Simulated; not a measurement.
Results of a calculation; reference values are marked as such.
All-electron atom: Tb in [Kr] 4d10 4f9 5s2 5p5.5 6s2 7s0.5 (fractional occupations, a model configuration). Code: a radial shooting solver on a logarithmic mesh with Libxc functionals. Model: scalar-relativistic Kohn-Sham, LDA (Slater exchange, VWN5 correlation), spin-polarised, spherical densities, finite nucleus; open shells are filled with parallel spins first (spin-orbit coupling, left out, can overturn this in heavy ions); Fermi nuclear charge, rms radius 5.06 fm.

Normalised radial functions P(r) = r R(r), r in bohr:

```
   r/bohr * 5p down, o 4f up (the largest magnitude, 1.07, reaches the edge; | marks zero, & curves that meet)
 0.003581                             &
 0.005011                             &
 0.007068                             o*
  0.00989                             o*
  0.01395                             o *
  0.01952                             o  *
  0.02754                             o   *
  0.03884                             o    *
  0.05436                             o    *
  0.07667                             |o *
   0.1073                           * | o
   0.1513                      *      |     o
   0.2118                       *     |          o
   0.2987                             |  *               o
   0.4214                             |          *             o
   0.5897                             |      *                   o
   0.8318                    *        |                      o
    1.164       *                     |                o
    1.642        *                    |         o
    2.297                 *           |    o
    3.241                         *   | o
    4.571                            *|o
    6.397                             &
    9.023                             &
    12.63                             &
    17.81                             &
    24.92                             &
    35.16                             &
```

5p down: eigenvalue -27.655 eV, 3 radial nodes at r = 0.0928, 0.273, 0.689 bohr, <r> = 1.57 bohr, 90 % of the charge inside 2.32 bohr. 4f up: eigenvalue -8.717 eV, 0 radial nodes, <r> = 0.875 bohr, 90 % of the charge inside 1.52 bohr.

The run behind this needed 0.32 s of wall time on one thread (processor not recorded).
